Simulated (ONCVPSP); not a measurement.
# Dy (Z = 66): ONCV pseudisation with PBE, scalar-relativistic reference atom.

- Element: Dy
- Generator: ONCVPSP 4.0.1
- Type: optimised norm-conserving Vanderbilt (ONCV)
- Functional: PBE
- Relativity: scalar-relativistic
- Frozen core: [Xe]
- Valence charge: 12
- Reference configuration: 4f10 6s2
- Partial waves: 6s: rc 3.50 bohr, ncon 4, nbas 8, qcut 2 1/bohr, 3 projectors, debl 1.9 Ha; p scattering state at 0.42 Ha: rc 3.55 bohr, ncon 4, nbas 9, qcut 2.4 1/bohr, 1 projector; d scattering state at 0.09 Ha: rc 3.80 bohr, ncon 4, nbas 7, qcut 2.2 1/bohr, 3 projectors, debl 2.7 Ha; 4f: rc 0.80 bohr, ncon 4, nbas 9, qcut 18 1/bohr, 2 projectors, debl 2.5 Ha
- Local potential: polynomial inside 0.70 bohr (lpopt 3, dvloc0 6 Ha)
- Core correction: Teter function, fcfact 1.75, rcfact 1.1

All-electron outer shells of the reference configuration (PBE, scalar-relativistic, ld1.x):

```tsv
shell	level (eV)	outermost node (bohr)	outermost maximum (bohr)
6s	-3.75	1.57	3.48
4f	-3.11	–	0.54
```

(1) Does this generation succeed?

Results:

(1) No. ONCVPSP 4.0.1 stopped with "sratom123: lschfb convergence ERROR n,l,iter= 4 3 4": the all-electron bound-state solver failed for one shell.

The ONCVPSP run behind this lasted 0.05 s of wall time on one thread (processor not recorded).
